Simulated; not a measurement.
The nickel ion Ni4+, 24 electrons, occupied as [Ne] 3s2 3p5 3d6 4f1 (not the ground configuration).

Calculated with a radial shooting solver on a logarithmic mesh with Libxc functionals: Dirac Kohn-Sham, exchange-only LDA, spin-unpolarised, spherical densities, finite nucleus; open shells are shared between the two j in proportion to 2j + 1; Fermi nuclear charge, rms radius 3.7757 fm.

Energy parts (hartree):
part                   energy
total             -1506.87075
kinetic            1532.39041
electron-nucleus  -3558.54388
Hartree             575.05141
exchange            -55.76869

Orbitals (lengths in bohr, moments of r in powers of bohr; <r^-3> diverges for s and p1/2; r(max) is where P^2 peaks):
orbital      occ.  eigenvalue (hartree)      <r>   r(max)       <r^4>   <r^-3>
1s1/2           2             -304.1926  0.05417  0.03546  0.00004004        -
2s1/2           2             -39.03874   0.2451   0.2049    0.008766        -
2p1/2           2             -34.49390   0.2132   0.1629    0.006344        -
2p3/2           4             -33.85195   0.2164   0.1656    0.006670    606.7
3s1/2           2              -6.86951   0.7214   0.6333      0.5666        -
3p1/2     1.66667              -5.46071   0.7392   0.6312      0.6865        -
3p3/2     3.33333              -5.37194   0.7477   0.6384      0.7173    84.51
3d3/2         2.4              -3.02995   0.7959   0.5895       1.250    9.450
3d5/2         3.6              -3.01793   0.7988   0.5916       1.266    9.271
4f5/2    0.428571              -0.66746    3.443    3.057       271.4  0.06460
4f7/2    0.571429              -0.66742    3.443    3.057       271.5  0.06454

The highest occupied level is 4f7/2 at -18.161 eV. The electron density at the nucleus is 1.951e+04 e/bohr^3. Summed over all electrons, <r^2> = 22.97 bohr^2, which gives a Langevin (diamagnetic) susceptibility term of -18.2 x 10^-6 cm^3/mol. The density falls to 0.001 e/bohr^3 at r = 4.22 bohr.

Time and hardware: the calculation behind this took 0.08 s of wall time on one thread of Arm Neoverse V2. The host was shared, so the time is rough.
